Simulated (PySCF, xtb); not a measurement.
Al(F)3(MeCN) (C₂H₃AlF₃N), SMILES C(C)#N.[F][Al]([F])[F] (of its parts, which are bonded in the computed structure), neutral, multiplicity 1.

GFN2-xTB run with xtb at its own geometry gives an orbital gap of 4.37 eV and a dipole moment of 10.12 D.

Geometry optimised at PBE0-D3(BJ)/def2-SVP. The structure was generated by enumeration; whether it is a known compound was not checked.

What does B3LYP/def2-TZVP in PySCF give? (Estimate from the structure and the level; the computed values follow.)

gap 8.03 eV (levels -9.68 and -1.66 eV), dipole 9.82 D.
